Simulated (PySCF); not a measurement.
# Highest orbital energy against ionisation energy along the halogens

Calculated with PySCF 2.14, no spin-orbit coupling. Each cell gives −ε(HOMO) / ΔSCF in eV; NIST values include spin-orbit coupling, (s) semi-empirical, (t) theoretical.

```
                                species              UHF              LDA              PBE             PBE0           r2SCAN  NIST (lowest levels)
     F+ (aug-cc-pVQZ, non-relativistic)  35.658 / 33.394  26.186 / 35.279  26.462 / 35.428  29.041 / 35.257  27.054 / 35.116                34.971
Cl+ (aug-cc-pV(Q+d)Z, non-relativistic)  23.659 / 22.597  18.350 / 23.983  18.374 / 23.850  19.956 / 23.845  18.719 / 23.807                23.814
Br+ (aug-cc-pVQZ-PP with ECP10MDF, ECP)  21.085 / 20.230  16.556 / 21.573  16.455 / 21.301  17.867 / 21.327  16.856 / 21.410                21.591
 I+ (aug-cc-pVQZ-PP with ECP28MDF, ECP)  18.375 / 17.663  14.694 / 19.024  14.534 / 18.709  15.742 / 18.726  14.840 / 18.747                19.131
At+ (aug-cc-pVQZ-PP with ECP60MDF, ECP)  17.297 / 16.641  13.953 / 18.063  13.750 / 17.720  14.881 / 17.721  14.007 / 17.673      17.88 ± 0.02 (s)
```

Q: How far is −ε(HOMO) from ΔSCF on average for each method, and why?

A: UHF 1.11 eV; LDA -5.64 eV; PBE -5.49 eV; PBE0 -3.88 eV; r2SCAN -5.06 eV. Hartree-Fock orbital energies lack relaxation and so exceed the ΔSCF value; semilocal functionals have convex E(N) from self-interaction, so their HOMO lies far too high; exact exchange moves hybrids part of the way back.

Time and hardware: 3 of the runs behind this (PySCF) took 12 to 24 s of wall time each, on one thread of Arm Neoverse V1. The hosts were shared with other jobs, which can slow a run. Work shared with other runs, such as the integrals, isn't counted.
